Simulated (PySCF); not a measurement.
## Removing the step error of a finite difference

System: HBrF₂OSi (SMILES O[Si](F)(F)Br), singlet, at a GFN2-xTB geometry. Level: HF/6-31G, polarisability run with PySCF. Sums are taken with unrounded values, so a last digit can differ.

Second differences of the energy in a field along z gave a polarisability along z of 23.320 bohr³ at step 0.005 and 23.355 bohr³ at step 0.02 (atomic units).

Extrapolate to zero step.

The leading error of a symmetric difference goes as h², so A(h) = A0 + c h². Then c = (23.355 - (23.320))/(0.02² - 0.005²) = 93.7 (atomic units) and A0 = 23.320 - c × 0.005² = 23.317 bohr³. The analytic value from the same program and level is 23.317 bohr³: the smaller step missed it by 0.002, the extrapolation by 0.000.
